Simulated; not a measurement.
The numbers below are computed, except where a source is named.
Problem. Th87+, configuration [He] 2s1 (the NIST ground configuration). Level of theory: scalar-relativistic Kohn-Sham, PBE, spin-unpolarised, spherical densities, point nucleus; without spin polarisation the odd electron is poorly described (a radial shooting solver on a logarithmic mesh with Libxc functionals). Some entries of the table are withheld. Estimate them.

| orbital | occ. | eigenvalue (eV) | <r^2> (bohr^2) |
|---|---|---|---|
| 1s | 2 | (1) | 0.0002754 |
| 2s | 1 | (2) | (3) |
| 2p | 0 | -27868.70 | 0.003296 |
| 3s | 0 | -13220.33 | 0.02051 |

Solution. 
(1) 1s eigenvalue (eV): -122517.4
(2) 2s eigenvalue (eV): -31029.38
(3) 2s <r^2> (bohr^2): 0.003844

The run behind this took 0.04 s of wall time on one thread (processor not recorded).
